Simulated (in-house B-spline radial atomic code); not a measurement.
A calculation on Bk6+: its settings, and results tabulated from the run. Method: Dirac-Kohn-Sham HSE06, spherical fractional occupations, Fermi nucleus of rms radius 5.81532 fm. Calculated with an all-electron radial atomic-structure program (B-spline basis).

Command:
```bash
python run_scf.py task.json out
```
Settings (nuclear radius in fm, mass in u):
```
Z                97
configuration    [Rn] 5f5
hamiltonian      dirac
method           hse06
spin_polarised   False
nucleus          fermi
rms_radius       5.81532
atomic_mass      247.07031
speed_of_light   137.035999084
```

Output (hartree, bohr):
```
 radial grid: 68 intervals, B-splines of order 8, outer radius 28.6567 bohr

 iter        energy (Eh)    residual
    1      -32168.201715    2.04e+00
    2      -32181.989508    5.66e-01
    3      -32187.879309    1.41e-01
    4      -32188.245175    4.33e-02
    5      -32188.275961    1.54e-02
    6      -32188.281544    3.68e-03
    7      -32188.281796    1.01e-03
    8      -32188.281824    5.30e-05
    9      -32188.281824    2.00e-06
   10      -32188.281824    1.01e-07

 total energy                    -32188.28182
 kinetic                           40581.6881
 electron-nucleus                 -83877.5110
 Hartree                           11629.8755
 exact exchange                     -125.8821
 exchange-correlation               -396.4522

 first-order corrections (not in the total)
   Gaunt                            51.1330
   retardation                      -5.3586
   frequency dependence             -1.2920
   self-energy                      42.8864
   Uehling                         -11.6446
   Wichmann-Kroll                    0.6561
   recoil                            0.0395

 orbital      occ     eigenvalue          <r>       <r^2>       <1/r>       r_max    small
 1s1/2      2.000     -4850.8688     0.012604 0.000224895     135.033    0.007361  1.44e-01
 2s1/2      2.000      -929.0577    0.0520229  0.00328138     34.5767     0.04471  3.44e-02
 2p1/2      2.000      -898.2452    0.0417841  0.00223114      34.581      0.0314  3.46e-02
 2p3/2      4.000      -714.6162    0.0527119  0.00338915     24.2323     0.04099  2.86e-02
 3s1/2      2.000      -241.6960     0.135745   0.0212602     12.5057      0.1265  1.19e-02
 3p1/2      2.000      -227.4433     0.127085   0.0189805     12.4217      0.1167  1.19e-02
 3p3/2      4.000      -184.4447     0.146635   0.0250251     9.68021      0.1356  1.01e-02
 3d3/2      4.000      -161.9721     0.126089   0.0186623     9.57797      0.1039  9.98e-03
 3d5/2      6.000      -153.5399     0.131772   0.0202549     9.05644      0.1088  9.55e-03
 4s1/2      2.000       -66.2449     0.293542   0.0974278      5.3647      0.2809  4.40e-03
 4p1/2      2.000       -59.6621     0.290908   0.0964743     5.25752      0.2763  4.30e-03
 4p3/2      4.000       -48.1153     0.328325    0.122469     4.32562      0.3121  3.64e-03
 4d3/2      4.000       -37.6685     0.323024      0.1202     4.14838      0.2991  3.42e-03
 4d5/2      6.000       -35.5821     0.333965    0.128245     3.96516      0.3092  3.26e-03
 5s1/2      2.000       -17.5986     0.601626    0.404531     2.41558      0.5757  1.48e-03
 5p1/2      2.000       -14.9045     0.621184    0.433123     2.30684      0.5888  1.39e-03
 5p3/2      4.000       -11.9847     0.698159    0.546582     1.96035        0.66  1.15e-03
 4f5/2      6.000       -21.8263     0.318593    0.118215     3.71496      0.2599  2.91e-03
 4f7/2      8.000       -21.2602     0.323868    0.122007     3.64622      0.2643  2.84e-03
 5d3/2      4.000        -7.9764     0.764749    0.662573     1.74924      0.7019  9.49e-04
 5d5/2      6.000        -7.5304     0.790462    0.707643     1.67962      0.7244  8.97e-04
 6s1/2      2.000        -4.8825      1.26374     1.77539     1.06866       1.185  4.09e-04
 6p1/2      2.000        -3.9847      1.36607     2.07963     0.97835       1.267  3.52e-04
 6p3/2      4.000        -3.3856      1.54205     2.64466    0.842925       1.431  2.80e-04
 5f5/2      2.143        -3.0346      1.03635     1.25596     1.25179      0.8576  5.29e-04
 5f7/2      2.857        -2.9663      1.05569     1.30328      1.2267      0.8722  5.11e-04
```

Run time, properties included: 13 s on 1 thread of Arm Neoverse N1, on a shared host.

For the Dirac Hamiltonian the kinetic term is c α·p + (β - 1)c².

Caution: exact exchange at fractional occupations of open shells leaves self-interaction of up to several eV.
